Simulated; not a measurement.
All-electron atom: the manganese ion Mn2+ in [Ar] 3d4 4f1 (not the ground configuration).

Method: non-relativistic Kohn-Sham, LDA (Slater exchange, VWN5 correlation), spin-polarised, spherical densities, point nucleus; open shells are filled with parallel spins first; computed with a radial shooting solver on a logarithmic mesh with Libxc functionals.

Energy parts (hartree):
part                       energy
total                 -1146.79122
kinetic                1145.41853
electron-nucleus      -2702.41583
Hartree                 458.88701
exchange-correlation    -48.68093

Orbitals (lengths in bohr, moments of r in powers of bohr; r(90%) holds 90 % of the orbital's charge):
[
 {"orbital": "1s up", "occ.": "1", "eigenvalue (hartree)": "-234.8380", "r(90%)": "0.110", "<1/r>": "24.48", "<r^4>": "0.00006640"},
 {"orbital": "1s down", "occ.": "1", "eigenvalue (hartree)": "-234.8376", "r(90%)": "0.110", "<1/r>": "24.48", "<r^4>": "0.00006639"},
 {"orbital": "2s up", "occ.": "1", "eigenvalue (hartree)": "-28.05308", "r(90%)": "0.439", "<1/r>": "5.204", "<r^4>": "0.01566"},
 {"orbital": "2s down", "occ.": "1", "eigenvalue (hartree)": "-27.97333", "r(90%)": "0.438", "<1/r>": "5.214", "<r^4>": "0.01554"},
 {"orbital": "2p up", "occ.": "3", "eigenvalue (hartree)": "-24.24289", "r(90%)": "0.408", "<1/r>": "5.161", "<r^4>": "0.01179"},
 {"orbital": "2p down", "occ.": "3", "eigenvalue (hartree)": "-24.18198", "r(90%)": "0.407", "<1/r>": "5.170", "<r^4>": "0.01167"},
 {"orbital": "3s up", "occ.": "1", "eigenvalue (hartree)": "-4.26285", "r(90%)": "1.27", "<1/r>": "1.657", "<r^4>": "1.124"},
 {"orbital": "3s down", "occ.": "1", "eigenvalue (hartree)": "-4.09634", "r(90%)": "1.28", "<1/r>": "1.648", "<r^4>": "1.150"},
 {"orbital": "3p up", "occ.": "3", "eigenvalue (hartree)": "-3.16798", "r(90%)": "1.37", "<1/r>": "1.542", "<r^4>": "1.487"},
 {"orbital": "3p down", "occ.": "3", "eigenvalue (hartree)": "-3.00496", "r(90%)": "1.38", "<1/r>": "1.531", "<r^4>": "1.545"},
 {"orbital": "3d up", "occ.": "4", "eigenvalue (hartree)": "-1.39574", "r(90%)": "1.72", "<1/r>": "1.253", "<r^4>": "3.894"},
 {"orbital": "3d down", "occ.": "0", "eigenvalue (hartree)": "-1.24124", "r(90%)": "1.79", "<1/r>": "1.226", "<r^4>": "4.608"},
 {"orbital": "4f up", "occ.": "1", "eigenvalue (hartree)": "-0.23602", "r(90%)": "8.25", "<1/r>": "0.1998", "<r^4>": "1925"},
 {"orbital": "4f down", "occ.": "0", "eigenvalue (hartree)": "-0.20964", "r(90%)": "8.89", "<1/r>": "0.1867", "<r^4>": "2579"}
]

The highest occupied level is 4f up at -6.422 eV. The configuration is held as typed, so some empty levels lie below it. Summed over all electrons, <r^2> = 49.38 bohr^2, which gives a Langevin (diamagnetic) susceptibility term of -39.1 x 10^-6 cm^3/mol. The density falls to 0.001 e/bohr^3 at r = 3.30 bohr. The electron density at the nucleus is 1.051e+04 e/bohr^3. Spin moment in Bohr magnetons: 5. The spin density at the nucleus is -0.843 e/bohr^3 (1s -0.057, 2s -1.603, 3s 0.817), a Fermi contact field of -44.2 T. Virial ratio -V/T = 2.00120.

Run on one thread of a shared host, so times are rough (Arm Neoverse N1): 0.16 s of CPU time, 0.16 s wall, 14 iterations on 2486 mesh points.
